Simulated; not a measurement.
Appearance energy of a fragment ion: CH7ClSi2 → [SiH3]+ + SiH2(CH2)Cl + e⁻

Species: CH7ClSi2 `[SiH3]C[SiH2]Cl`, singlet; [SiH3]+ `[SiH3+]`, singlet; SiH2(CH2)Cl, doublet. 

Shapes, held fixed at every level: PBE0-D4/def2-TZVP. Flexible molecules stand in one conformer, not always the lowest. Programs: an electronic-structure code. Electronic energies: no zero-point or thermal term.

```tsv
level	kind	ΔE (eV)	less CCSD(T)/CBS estimate	core time (sum over the molecules)
HF/def2-TZVPP	Hartree–Fock	+10.32	-1.77	–
PBE0-D4/def2-TZVPP	global hybrid	+12.08	-0.01	27 s
r2SCAN0-D4/def2-TZVPP	global hybrid	+12.00	-0.09	42 s
wB97M-V/def2-TZVPP	range-separated hybrid	+11.99	-0.10	92 s
B2PLYP/def2-TZVPP	double hybrid	+11.81	-0.28	43 s
MP2/def2-TZVPP	perturbation theory	+12.02	-0.07	–
CCSD(T)/CBS estimate	coupled cluster or CI	+12.09	0.00	14 min
```

The highest level, CCSD(T)/CBS estimate, gives ΔE = +12.09 eV; the levels span +10.32 to +12.09. The column of differences is taken from that level and isn't an error. No measured value is set beside it here. Open shells run unrestricted unless RO is named. The CBS estimate extrapolates MP2 from def2-TZVPP and def2-QZVPP and adds CCSD(T) − MP2 in the triple-zeta set, cores frozen. The onset seen in experiment also holds zero-point changes and kinetic shifts. Core time is wall time times threads, on shared x86 and Arm servers, and rough.

Cost: 18 of the runs behind this (inputs of 4 to 11 atoms) took 0.25 s to 3.5 min of wall time each (median 4.6 s), on 2 to 4 threads (processor not recorded). Among them: PBE0-D4/def2-TZVPP single point (3 runs), 0.25 to 5.5 s each; PBE0-D4/def2-TZVP vibrational analysis (3 runs), 2 s to 3.5 min each. This isn't a like-for-like benchmark. The program was a development build.
